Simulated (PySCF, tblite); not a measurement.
Isomers of C8H8. Level: GFN2-xTB in tblite, geometry and Hessian alike; calculated harmonic values, unscaled, isolated species. This tight-binding method is rough: wavenumbers can miss measured ones by several per cent, in bad cases by 10 to 20. One conformer each.

Electronic energies: PBE0/pcSseg-1 single points on the GFN2-xTB geometries (PySCF, gas phase).

```
          SMILES  electronic energy, lowest = 0 (kcal/mol)
 C#C/C=C1C=C\1CC                                      43.9
C#C/C(C=C)=C\C=C                                      16.0
   CC#CC1C=CC=C1                                       0.0
```

How do GFN2-xTB zero-point energies change the relative energies?

```json
{"SMILES": "CC#CC1C=CC=C1", "ZPE (kcal/mol)": "79.8", "of it from modes above 1550 cm⁻¹": "42.9", "electronic (kcal/mol)": "0.0", "with ZPE, lowest = 0 (kcal/mol)": "0.0", "lowest mode (cm⁻¹)": "16i", "rings": "1"}
{"SMILES": "C#C/C(C=C)=C\\C=C", "ZPE (kcal/mol)": "77.9", "of it from modes above 1550 cm⁻¹": "46.0", "electronic (kcal/mol)": "16.0", "with ZPE, lowest = 0 (kcal/mol)": "14.2", "lowest mode (cm⁻¹)": "78", "rings": "0"}
{"SMILES": "C#C/C=C1C=C\\1CC", "ZPE (kcal/mol)": "78.1", "of it from modes above 1550 cm⁻¹": "43.7", "electronic (kcal/mol)": "43.9", "with ZPE, lowest = 0 (kcal/mol)": "42.2", "lowest mode (cm⁻¹)": "41", "rings": "1"}
```

The zero-point energies span 1.9 kcal/mol, from `C#C/C(C=C)=C\C=C` to `CC#CC1C=CC=C1`. Slightly imaginary modes are left out of the zero-point energy: `CC#CC1C=CC=C1` 16.1i cm⁻¹. The order is unchanged.

And how do the electronic energies of GFN2-xTB itself compare?

`CC#CC1C=CC=C1` 0.0; `C#C/C(C=C)=C\C=C` 28.1; `C#C/C=C1C=C\1CC` 50.5 kcal/mol, lowest = 0. Against the energies above, taken from the same isomer `CC#CC1C=CC=C1`, the largest difference is 12.1 kcal/mol.

Wall-clock times with 16 atoms in the input, where recorded: PBE0/pcSseg-1 NMR shielding in PySCF (3 runs), 17 to 39 s each. They ran on one thread of Arm Neoverse N1 or Arm Neoverse V2 (where recorded). The times give a sense of scale. Some hosts were shared with other jobs.
